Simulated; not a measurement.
Cost and result up the ladder for CoCp(1,2-C2B9H11) (C7H16B9Co) (33 atoms). Total charge 0; singlet. Geometry: r2SCAN-D4/def2-SVP.

| atom | x (Å) | y (Å) | z (Å) |
| --- | --- | --- | --- |
| B1 | 0.202 | 1.093 | 1.084 |
| B2 | -2.529 | 1.100 | 0.125 |
| B3 | -1.057 | 2.092 | 0.297 |
| B4 | -1.465 | 1.382 | -1.270 |
| B5 | -2.172 | -0.526 | 0.766 |
| B6 | -2.131 | -0.231 | -0.992 |
| B7 | -0.496 | -0.545 | 1.397 |
| B8 | -0.885 | -1.256 | -0.219 |
| B9 | -1.500 | 0.927 | 1.572 |
| C10 | 2.043 | -2.077 | 0.459 |
| C11 | 2.581 | -0.914 | 1.097 |
| C12 | 3.005 | -0.009 | 0.074 |
| C13 | 2.731 | -0.609 | -1.192 |
| C14 | 2.137 | -1.886 | -0.955 |
| C15 | -0.492 | -0.025 | -1.347 |
| C16 | 0.116 | 1.289 | -0.619 |
| Co17 | 0.991 | -0.423 | -0.063 |
| H18 | 1.588 | -2.930 | 0.962 |
| H19 | 2.607 | -0.727 | 2.170 |
| H20 | 3.409 | 0.991 | 0.240 |
| H21 | 2.900 | -0.152 | -2.168 |
| H22 | 1.761 | -2.572 | -1.714 |
| H23 | -0.163 | -0.236 | -2.368 |
| H24 | 1.036 | 1.688 | 1.715 |
| H25 | -3.623 | 1.592 | 0.151 |
| H26 | -0.992 | 3.286 | 0.382 |
| H27 | -1.622 | 2.012 | -2.276 |
| H28 | -3.030 | -1.209 | 1.258 |
| H29 | 0.825 | 1.900 | -1.183 |
| H30 | -2.840 | -0.708 | -1.834 |
| H31 | -0.210 | -1.212 | 2.360 |
| H32 | -0.860 | -2.411 | -0.559 |
| H33 | -1.867 | 1.305 | 2.653 |

The program on 2 threads of AMD EPYC 7R13 on a shared host and a share (18 GiB) of an NVIDIA H100 80GB HBM3. Times are rough, and most runs start from the orbitals of an earlier one. No level here is sound enough to serve as a yardstick. Binding counts from free atoms at the same level (B doublet, C triplet, Co quartet, H doublet; other spins of the atoms weren't run), without zero-point energy or a counterpoise term.

Single mean-field runs in def2-TZVP are fitted with def2-universal-jkfit. No other spin state of charge 0 was run. Another isomer (singlet) lies 0.67 eV lower at PBE0-D4/def2-TZVP; other spin states weren't run for this one.

Run but left out: HF/STO-3G, HF/def2-TZVP (restricted singlet, unstable in another Hartree–Fock run and untested here); CCSD(T)/def2-SVP (restricted singlet, unstable towards broken spin symmetry).

```
                         level  functions  wall time
               PBE-D4/def2-SVP        335      3.9 s
           r2SCAN-D4/def2-TZVP        637      8.5 s
              PBE0-D4/def2-SVP        335      8.5 s
             PBE0-D4/def2-TZVP        637        9 s
PBE-D4/def2-TZVP (with forces)        637        9 s
```

(1) Estimate what each level gives for the binding energy per atom (eV).

## Answers

(1) 
```csv
level,binding energy per atom (eV),remarks
PBE-D4/def2-SVP,4.84,restricted SCF unstable in HF
r2SCAN-D4/def2-TZVP,4.65,restricted SCF unstable in HF
PBE0-D4/def2-SVP,4.73,restricted SCF unstable in HF
PBE0-D4/def2-TZVP,4.65,restricted SCF unstable in HF
PBE-D4/def2-TZVP (with forces),4.74,restricted SCF unstable in HF
```
